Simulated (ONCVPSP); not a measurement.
Am: what ONCVPSP 4.0.1 does with a changed input

Command:

```bash
oncvpsp.x < Am.dat > Am.out
```

Input:

```
# ATOM AND REFERENCE CONFIGURATION
# atsym  z   nc   nv     iexc    psfile
  Am 95.00   13    5        3      upf
#
#   n    l    f
    1    0    2.00
    2    0    2.00
    2    1    6.00
    3    0    2.00
    3    1    6.00
    3    2   10.00
    4    0    2.00
    4    1    6.00
    4    2   10.00
    4    3   14.00
    5    0    2.00
    5    1    6.00
    5    2   10.00
    5    3    6.00
    6    0    2.00
    6    1    6.00
    6    2    1.00
    7    0    2.00
#
# PSEUDOPOTENTIAL AND OPTIMIZATION
# lmax
    3
#
#   l,   rc,      ep,       ncon, nbas, qcut
    0    2.05    0.00    4    7    5.10
    1    2.25    0.00    4    8    7.10
    2    2.80    0.00    4    8    4.10
    3    1.85    0.00    4    8    9.50
#
# LOCAL POTENTIAL
# lloc, lpopt,  rc(5),   dvloc0
    4    5    1.85    4.00
#
# VANDERBILT-KLEINMAN-BYLANDER PROJECTORs
# l, nproj, debl
    0    2    0.80
    1    3    4.00
    2    2    1.60
    3    2    3.70
#
# MODEL CORE CHARGE
# icmod, fcfact, rcfact
    3    4.00    4.00
#
# LOG DERIVATIVE ANALYSIS
# epsh1, epsh2, depsh
   -3.00    5.00    0.02
#
# OUTPUT GRID
# rlmax, drl
    6.00    0.01
#
# TEST CONFIGURATIONS
# ncnf
    4
# nvcnf
#   n    l    f
    5
    5    3    7.00
    6    0    2.00
    6    1    6.00
    6    2    0.00
    7    0    2.00
#
    5
    5    3    7.00
    6    0    2.00
    6    1    6.00
    6    2    0.00
    7    0    1.00
#
    5
    5    3    7.00
    6    0    2.00
    6    1    6.00
    6    2    0.00
    7    0    0.00
#
    6
    5    3    7.00
    6    0    2.00
    6    1    6.00
    6    2    0.00
    7    0    1.00
    7    1    1.00
#
```

This is an input that runs to its end, with one change: model core set to icmod 3, fcfact 4.00, rcfact 4.00.

Problem. How does the run end?

Solution. The program runs through. Ghost flags: none; the largest excitation error among the 3 tests with output is 1550 meV, against 37.3 meV for the unchanged input. Messages: WARNING no output for configuration 5; psatom: WARNING lschvkbb convergence error n,l,iter= 3 1 2; run_config: WARNING for fully non-local PS atom, stg. 2.

```

    Total energies and differences
      AE_ref= -3.03754039D+04  AE_tst= -3.03748094D+04  dif=  5.94D-01
      PS_ref= -8.43608706D+01  PS_tst= -8.37092911D+01  dif=  6.52D-01
      PSP excitation error= -5.71D-02

Test configuration 4

psatom: WARNING lschvkbb convergence error n,l,iter=   3   1   2
ea(ii),et,emin,emax -1.917491E-01 -2.109240E-01 -2.109240E-01 -2.109240E-01
run_config: WARNING for fully non-local PS atom, stg. 2
 WARNING no output for configuration 5
```

Run times: of two timed runs behind this, the shorter took 5.7 s of wall time and the longer 6.3 s, on one thread (processor not recorded).
